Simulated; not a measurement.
A set of 12 reactions (group exchange), with CCSD(T)/CBS values in kJ/mol:

| reaction | ΔE |
| --- | --- |
| `BNC[TeH]` + `C1[O][AlH][SiH2]1` → `[TeH]C1[O][AlH][SiH2]1` + `BNC` | -12.8 |
| `F[Si](F)(F)I` + `CBCCF` → `CB[Si](F)(F)F` + `FCCI` | 133.8 |
| `OC1=C(CCl)C1` + `CCCC` → `CCCCCCl` + `OC1=CC1` | 6.3 |
| `C=NB[SeH]` + `O[SiH2]F` → `O[SiH](F)[SeH]` + `BN=C` | -11.7 |
| `FCCCCl` + `BC=O` → `BC(=O)CCl` + `CCF` | -28.9 |
| `C[N](C)[In]([CH3])[Br]` + `C[AsH][SiH3]` → `CC[AsH][SiH3]` + `C[N](C)[InH][Br]` | 35.1 |
| `BNC[TeH]` + `CC[SiH3]` → `CC[SiH2][TeH]` + `BNC` | -99.5 |
| `[OH][Ta]([OH])([F])=[S]` + CH₄ → `[CH3][Ta]([OH])([OH])=[S]` + H–F | 172.9 |
| `[NH2][Ge][Cl]` + CH₄ → `[CH3][Ge][NH2]` + HCl | 147.7 |
| `C[Si](F)(F)Cl` + `C#N` → `C[Si](F)(F)C#N` + HCl | 70.1 |
| `CN[SiH](O)O` + `CSC(C)C` → `CS[SiH](O)O` + `CNC(C)C` | 24.2 |
| `[OH][SnH]([Cl])[Cl]` + `COC(=N)O` → `[OH][SnH]([OH])[Cl]` + `COC(=N)Cl` | 103.3 |

Calculated with an electronic-structure code (gas phase, PBE0-D4/def2-TZVP geometries, no zero-point term in ΔE). CCSD(T)/CBS adds triple-zeta CCSD(T) − MP2 to the extrapolated MP2 energy (def2 sets, frozen cores). This one scheme is used for every species. Functionals use def2-TZVPP. B3LYP here is the variant with VWN-RPA as its local correlation; programs differ in this. Elements past krypton have def2 core potentials. For As, Br, Ge, I, In, Se, Sn, Ta, Te outer-core shells are correlated without core-valence functions, which leaves a few kJ/mol of doubt a bond. Scalar relativity is left out up to krypton. Each species was taken in one conformer, which may not be the lowest. Close contacts that the SMILES don't draw, and that count in the energies: Cl···B 2.37 Å in `BC(=O)CCl`.

**Question.** Give the mean, mean absolute and largest difference (level minus CCSD(T)/CBS, kJ/mol) for: r2SCAN-D4, PBE0-D4, B3LYP-D4, ωB97X-V, ωB97M-V, r2SCAN, PBE0, B3LYP, HF/def2-TZVPP, CCSD(T)/def2-TZVPP, SCS-MP2/def2-QZVPP, HF/CBS(def2), MP2/CBS(def2), CCSD/CBS(def2). (An estimate is asked.)

**Answer.** Computed: 
| level | mean | mean absolute | largest |
| --- | --- | --- | --- |
| r2SCAN-D4 | 3.3 | 6.9 | 21.6 |
| PBE0-D4 | 0.9 | 5.8 | 11.3 |
| B3LYP-D4 | 3.0 | 5.4 | 18.2 |
| ωB97X-V | 2.2 | 4.6 | 18.9 |
| ωB97M-V | 2.3 | 4.8 | 13.5 |
| r2SCAN | 3.5 | 7.1 | 22.9 |
| PBE0 | 1.6 | 6.3 | 11.6 |
| B3LYP | 4.3 | 6.8 | 24.4 |
| HF/def2-TZVPP | 7.3 | 9.4 | 33.1 |
| CCSD(T)/def2-TZVPP | 0.2 | 2.5 | 4.5 |
| SCS-MP2/def2-QZVPP | 1.8 | 2.5 | 5.4 |
| HF/CBS(def2) | 7.5 | 9.3 | 32.6 |
| MP2/CBS(def2) | 1.3 | 3.5 | 9.0 |
| CCSD/CBS(def2) | 0.7 | 1.2 | 5.1 |

The largest T1 diagnostic in the set is 0.021, for `BC=O` (customary mark 0.02).

CCSD(T)/CBS is a level of theory with its own doubt, and the functionals carry their triple-zeta basis error, so these figures describe this set and don't rank the functionals.

Wall-clock times of runs on species here (2 to 17 atoms): PBE0-D4/def2-TZVPP single point (44 runs), 0.15 to 6.5 s each on 2 to 4 threads, plus one NVIDIA H100 GPU for 3 of the runs; CCSD(T)/def2-QZVPP single point (6 runs), 0.75 to 14 s each on 2 threads, plus one NVIDIA H100 GPU for 2 of the runs; MP2/def2-QZVPP single point (38 runs), 3.5 to 46 s each on 2 to 4 threads, plus one NVIDIA H100 GPU for 4 of the runs; PBE0-D4/def2-TZVP vibrational analysis (33 runs), 1.2 s to 4.4 min each on 2 to 4 threads, plus one NVIDIA H100 GPU for one of the runs. They ran on various AMD EPYC, Arm Neoverse and Intel Xeon processors (where recorded). Some hosts and some GPUs were shared, and the program was a development build.
